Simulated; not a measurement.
All-electron atom: Si I in [Ne] 3s1.5 3p2.5 (fractional occupations, a model configuration).

Method: Dirac Kohn-Sham, PBE, spin-unpolarised, spherical densities, finite nucleus; open shells are shared between the two j in proportion to 2j + 1; Fermi nuclear charge, rms radius 3.1224 fm; computed with a radial shooting solver on a logarithmic mesh with Libxc functionals.

Energy parts (eV):
| part | energy |
|---|---|
| total | -7883.480 |
| kinetic | 7906.396 |
| electron-nucleus | -18815.194 |
| Hartree | 3586.610 |
| exchange-correlation | -561.292 |

Orbitals (lengths in bohr, moments of r in powers of bohr; <r^-3> diverges for s and p1/2):
orbital      occ.  eigenvalue (eV)     <r>  <r^-3>   <1/r>
1s1/2           2        -1786.673  0.1113       -   13.64
2s1/2           2        -140.3310  0.5678       -   2.582
2p1/2           2         -96.8157  0.5359       -   2.470
2p3/2           4         -96.1683  0.5381   47.95   2.457
3s1/2         1.5         -11.1983   2.149       -  0.6326
3p1/2    0.833333          -4.4048   2.743       -  0.4926
3p3/2     1.66667          -4.3721   2.752   2.454  0.4908

The highest occupied level is 3p3/2 at -4.372 eV. The electron density at the nucleus is 1907 e/bohr^3.

The calculation behind this took 0.11 s on one thread of Arm Neoverse N1. The host was shared, so the time is rough.
